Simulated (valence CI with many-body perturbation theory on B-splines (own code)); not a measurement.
Values are calculated unless marked as measured or tabulated.
**Level structure of Ds⁴⁴⁺**

Method: relativistic CI+MBPT: six valence electrons over a frozen Dirac-Fock core [Kr] 4d10 4f14, a basis of 9 s, 9 p, 8 d, 6 f, 3 g, 1 h functions for each j, with the one-electron correlation potential Σ1, the two-electron term Σ2, the three-electron term Σ3, Breit, model QED; selected CI, second order for the rest, scaled by the run's own slope (own B-spline code, finite nucleus).

The last digits are not significant, and no measured levels were compared; by estimate large intervals hold to a few tenths of a per cent, small ones and those within an open d or f shell to about a per cent. The list stops below the first excitations out of the core. The start configuration was taken from a lighter ion of the sequence.

Levels 1 to 15 of 15, with energies above the lowest level, (5s^2 5p1/2^2 5p3/2^2) J=2. "Leading %" is the weight of the configuration and term that name the level; weights of strongly mixed levels are sums over their largest components and can fall short, and the name can then belong to a minority configuration. In the jj column 3d3/2^4 stands for four electrons in 3d with j = 3/2.

| No. | Configuration | Term | J | E (cm⁻¹) | Leading % | g | Leading jj |
| --- | --- | --- | --- | --- | --- | --- | --- |
| 1 | 5s2.5p4 | 3P | 2 | 0 | 67 | 1.334 | 5s^2 5p1/2^2 5p3/2^2 (100 %) |
| 2 | 5s2.5p4 | 1S | 0 | 61159 | 65 |  | 5s^2 5p1/2^2 5p3/2^2 (100 %) |
| 3 | 5s2.5p3.5d | 3D° | 2 | 1301500 | 32 | 1.049 | 5s^2 5p1/2^2 5p3/2 5d3/2 (99 %) |
| 4 | 5s2.5p3.5d | 3P° | 0 | 1319700 | 64 |  | 5s^2 5p1/2^2 5p3/2 5d3/2 (100 %) |
| 5 | 5s2.5p3.5d | 3D° | 1 | 1327400 | 34 | 1.102 | 5s^2 5p1/2^2 5p3/2 5d3/2 (99 %) |
| 6 | 5s2.5p3.5d | 3F° | 3 | 1329500 | 28 | 1.086 | 5s^2 5p1/2^2 5p3/2 5d3/2 (98 %) |
| 7 | 5s2.5p3.5d | 3F° | 4 | 1627700 | 51 | 1.252 | 5s^2 5p1/2^2 5p3/2 5d5/2 (100 %) |
| 8 | 5s2.5p3.5d | 3D° | 2 | 1659200 | 34 | 1.232 | 5s^2 5p1/2^2 5p3/2 5d5/2 (99 %) |
| 9 | 5s2.5p3.5d | 3D° | 3 | 1727400 | 45 | 1.215 | 5s^2 5p1/2^2 5p3/2 5d5/2 (98 %) |
| 10 | 5s2.5p3.5d | 3D° | 1 | 1752700 | 33 | 1.061 | 5s^2 5p1/2^2 5p3/2 5d5/2 (99 %) |
| 11 | 5s2.5p4 | 3P | 1 | 1873900 | 99 | 1.498 | 5s^2 5p1/2 5p3/2^3 (99 %) |
| 12 | 5s2.5p4 | 1D | 2 | 1901500 | 67 | 1.157 | 5s^2 5p1/2 5p3/2^3 (99 %) |
| 13 | 5s2.5p2.5d2 | 3F | 2 | 2624600 | 40 | 0.774 | 5s^2 5p1/2^2 5d3/2^2 (99 %) |
| 14 | 5s2.5p2.5d2 | 3P | 0 | 2684800 | 59 |  | 5s^2 5p1/2^2 5d3/2^2 (99 %) |
| 15 | 5s.5p5 | 3P° | 2 | 2766700 | 95 | 1.491 | 5s 5p1/2^2 5p3/2^3 (95 %) |

The ionisation energy to 5s2.5p3 2P°_3/2 of the next ion comes out as 1799.3 eV. All 15 levels together are meant to be complete up to 2814000 cm⁻¹.

Timing: the calculation behind this needed 7.2 min of wall time on one thread of Intel Xeon at 2.3 GHz. The host was shared with other jobs.
